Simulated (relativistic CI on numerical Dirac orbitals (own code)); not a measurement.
**Level scheme of Mc LXXII**

Computed by Dirac-Coulomb-Breit CI, orbitals from a KLI potential per configuration, model QED (radiative potential, 1s self-energy scaled to tabulated hydrogen-like ionisation energies up to Z = 110 and extrapolated), unscaled Slater integrals (own radial code, finite nucleus).

Configuration list (outside the closed core [Ar] 3d10): 4s²4p⁶4d⁸, 4s²4p⁶4d⁷4f, 4s²4p⁵4d⁹, 4s²4p⁵4d⁸4f, 4s4p⁶4d⁹, 4s4p⁶4d⁸4f, 4s²4p⁶4d⁷5s, 4s²4p⁶4d⁶4f5s, 4s²4p⁶4d⁷5p, 4s²4p⁵4d⁸5s, 4s²4p⁶4d⁶5s5p, 4s²4p⁶4d⁷5f, 4p⁶4d⁹4f, 4s²4p⁶4d⁷6p, 4s4p⁶4d⁸5p, 4p⁶4d⁹5p, 4p⁶4d¹⁰, 4p⁵4d¹⁰4f, 4p⁶4d⁹5s, 4p⁵4d¹⁰5s, 4p⁵4d⁹4f5s. Double excitations out of closed p, d and f shells are left out; levels of such configurations are missing from the list, as are those of other unlisted configurations, and high levels can miss mixing partners.

The lowest level is 4s²4p⁶4d⁸ ³F4, with 82 % of that term; Hund's rules for 4s²4p⁶4d⁸ give ³F with J = 4, in agreement.

| No. | Configuration | Term | J | E (Ry) | % | Landé g |
| --- | --- | --- | --- | --- | --- | --- |
| 1 | 4s²4p⁶4d⁸ | ³F | 4 | 0.0000 | 82 | 1.193 |
| 2 | 4s²4p⁶4d⁸ | ¹D | 2 | 0.5067 | 48 | 1.181 |
| 3 | 4s²4p⁶4d⁸ | ¹S | 0 | 1.7585 | 56 |  |
| 4 | 4s²4p⁶4d⁸ | ³F | 3 | 12.6636 | 100 | 1.070 |
| 5 | 4s²4p⁶4d⁸ | ³P | 2 | 13.2092 | 50 | 1.149 |
| 6 | 4s²4p⁶4d⁸ | ¹G | 4 | 13.4565 | 82 | 1.030 |
| 7 | 4s²4p⁶4d⁸ | ³P | 1 | 13.4645 | 100 | 1.488 |
| 8 | 4s²4p⁶4d⁸ | ³F | 2 | 25.7522 | 65 | 0.795 |
| 9 | 4s²4p⁶4d⁸ | ³P | 0 | 27.1321 | 56 |  |
| 10 | 4d⁷(2G)4f | ³G° | 4 | 28.5706 | 29 | 1.111 |
| 11 | 4d⁷(2G)4f | ³H° | 5 | 28.8250 | 23 | 1.128 |
| 12 | 4d⁷(2G)4f | ³F° | 3 | 28.9433 | 23 | 1.224 |
| 13 | 4d⁷(2G)4f | ³P° | 2 | 28.9586 | 25 | 1.497 |
| 14 | 4d⁷(4F)4f | ³H° | 6 | 29.0805 | 26 | 1.094 |
| 15 | 4d⁷(2D)4f | ³F° | 2 | 29.1013 | 44 | 0.909 |
| 16 | 4d⁷(4F)4f | ³I° | 7 | 29.1060 | 34 | 1.071 |
| 17 | 4d⁷(2P)4f | ³D° | 1 | 29.3388 | 62 | 0.708 |
| 18 | 4d⁷(2P)4f | ³G° | 4 | 29.4704 | 30 | 1.028 |
| 19 | 4d⁷(2D)4f | ³G° | 3 | 29.6766 | 32 | 0.981 |
| 20 | 4d⁷(2D)4f | ³P° | 0 | 29.9583 | 64 |  |
| 21 | 4d⁷(2D)4f | ³F° | 3 | 30.3550 | 33 | 1.033 |
| 22 | 4d⁷(2D)4f | ³H° | 5 | 30.3977 | 27 | 1.033 |
| 23 | 4d⁷(2P)4f | ³D° | 1 | 30.5752 | 32 | 0.977 |
| 24 | 4d⁷(2D)4f | ³G° | 4 | 30.6775 | 28 | 1.020 |
| 25 | 4d⁷(2D)4f | ³D° | 2 | 30.6885 | 30 | 0.990 |
| 26 | 4d⁷(2G)4f | ³H° | 6 | 32.7776 | 47 | 1.168 |
| 27 | 4d⁷(4F)4f | ⁵I° | 8 | 32.8773 | 51 | 1.167 |
| 28 | 4d⁷(2G)4f | ³I° | 7 | 33.1273 | 44 | 1.167 |
| 29 | 4d⁷(4F)4f | ³D° | 2 | 33.1306 | 33 | 1.161 |
| 30 | 4d⁷(2G)4f | ³D° | 3 | 33.4333 | 32 | 1.188 |
| 31 | 4d⁷(2P)4f | ³G° | 5 | 33.5563 | 52 | 1.157 |
| 32 | 4d⁷(2P)4f | ³F° | 4 | 33.8412 | 42 | 1.147 |
| 33 | 4d⁷(2D)4f | ³H° | 6 | 34.2636 | 53 | 1.162 |
| 34 | 4d⁷(2D)4f | ³F° | 4 | 34.4634 | 44 | 1.157 |
| 35 | 4d⁷(2P)4f | ³D° | 2 | 34.5313 | 28 | 1.135 |
| 36 | 4d⁷(2D)4f | ³P° | 2 | 34.7934 | 27 | 1.144 |
| 37 | 4d⁷(2G)4f | ³F° | 4 | 34.8765 | 29 | 1.173 |
| 38 | 4d⁷(4F)4f | ³P° | 1 | 35.0297 | 33 | 1.281 |
| 39 | 4d⁷(2D)4f | ³G° | 5 | 35.0794 | 43 | 1.155 |
| 40 | 4d⁷(2D)4f | ³D° | 3 | 35.2046 | 38 | 1.155 |
| 41 | 4d⁷(2D)4f | ³G° | 5 | 35.4078 | 33 | 1.134 |
| 42 | 4d⁷(2D)4f | ³F° | 3 | 35.8519 | 24 | 1.091 |
| 43 | 4d⁷(2D)4f | ³D° | 1 | 36.6133 | 35 | 0.994 |
| 44 | 4s²4p⁵4d⁹ | ³F° | 4 | 38.8543 | 86 | 1.229 |
| 45 | 4s²4p⁵4d⁹ | ¹D° | 2 | 39.1681 | 36 | 1.175 |

Energies count from the lowest computed level; ° marks odd parity. Percentages are summed over parent terms; the parents shown are those of the largest component, closed shells are left out there.

The mean weight of the leading LS term, summed over parents, in these 45 levels is 44 %, and that of the leading jj configuration (from the same eigenvectors) 97 %, so jj coupling describes them better and the LS labels are nominal.

At this charge energies of transitions that change n are usually good to better than 1 %, and those within a shell (Δn = 0) to a few per cent.

LS names give the leading component of a level, which can be under half, so a name can repeat, a term be missing and a line seem to break the LS rules.

Run time: the run behind this took 3.4 s of wall time on one thread of Arm Neoverse V1. The host was shared with other jobs.
